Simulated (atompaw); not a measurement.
**Building the PAW (atompaw) potential for hafnium (PBE, scalar-relativistic).**

atompaw 4.2.0.5 input, output lines left out:

```
Hf 72
GGA-PBE scalarrelativistic loggrid 2001 logderivrange -7 5 301
6 6 5 4 0 0
6 0 1.5
6 1 0
5 2 2.5
0 0 0
c
c
c
c
v
v
c
c
c
v
v
c
c
v
c
2
2.30 1.90 1.75 1.85
n
n
y
2.8
n
custom polynom2 7 10 vanderbiltortho besselshape
3 0 vpsmatchnc
1.50
1.65
2.25
2.30
2.30
2.30
```

All-electron outer shells of the reference configuration (PBE, scalar-relativistic, ld1.x):

```json
{"shell": "4d", "level (eV)": "-205.93", "outermost node (bohr)": "0.23", "outermost maximum (bohr)": "0.47"}
{"shell": "5s", "level (eV)": "-66.26", "outermost node (bohr)": "0.55", "outermost maximum (bohr)": "1.01"}
{"shell": "5p", "level (eV)": "-34.88", "outermost node (bohr)": "0.60", "outermost maximum (bohr)": "1.16"}
{"shell": "4f", "level (eV)": "-16.09", "outermost node (bohr)": "–", "outermost maximum (bohr)": "0.45"}
{"shell": "6s", "level (eV)": "-4.90", "outermost node (bohr)": "1.37", "outermost maximum (bohr)": "2.93"}
{"shell": "5d", "level (eV)": "-2.30", "outermost node (bohr)": "0.67", "outermost maximum (bohr)": "1.71"}
{"shell": "6p", "level (eV)": "-1.32", "outermost node (bohr)": "1.67", "outermost maximum (bohr)": "4.15"}
```

Problem. Is a potential produced?

Solution. No. atompaw 4.2.0.5 stopped with "atompaw: The overlap operator has at least one negative eigenvalue!": the overlap operator built from these waves and projectors is not positive definite.

Run time: the atompaw run behind this lasted 9.6 s of wall time on one thread (processor not recorded).
